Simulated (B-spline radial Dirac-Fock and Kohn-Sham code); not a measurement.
**Relative photoemission cross sections at Ga Kα (9251.7 eV): 4s, 4p1/2, 4p3/2, Tm to Ra**

Calculated with a radial B-spline solver, using the independent-particle Dirac-Slater model, thresholds from Dirac-Fock. Cross sections are relative to C 1s, computed as 0.05069 kb at this energy; β is from the dipole term. Free atoms in their tabulated ground configurations, whose changes along a row show as steps; without correlation, outer binding energies come out low.

| Z | element | σ 4s | σ 4p1/2 | σ 4p3/2 | β 4p3/2 | binding 4p3/2 (eV) |
| --- | --- | --- | --- | --- | --- | --- |
| 69 | Tm | 18.1 | 17.8 | 29.6 | 1.64 | 338.9 |
| 70 | Yb | 18.8 | 18.7 | 31.1 | 1.65 | 350.4 |
| 71 | Lu | 19.5 | 19.8 | 32.9 | 1.66 | 371.3 |
| 72 | Hf | 20.3 | 20.9 | 34.7 | 1.67 | 392.9 |
| 73 | Ta | 21.0 | 22.0 | 36.7 | 1.68 | 415.1 |
| 74 | W | 21.8 | 23.2 | 38.6 | 1.69 | 438.0 |
| 75 | Re | 22.6 | 24.4 | 40.7 | 1.70 | 461.6 |
| 76 | Os | 23.4 | 25.6 | 42.8 | 1.71 | 485.9 |
| 80 | Hg | 26.8 | 30.9 | 52.1 | 1.73 | 588.7 |
| 81 | Tl | 27.6 | 32.3 | 54.6 | 1.74 | 622.3 |
| 82 | Pb | 28.5 | 33.7 | 57.2 | 1.74 | 656.8 |
| 86 | Rn | 32.2 | 39.4 | 68.3 | 1.76 | 803.9 |
| 88 | Ra | 33.9 | 42.3 | 74.3 | 1.76 | 892.8 |
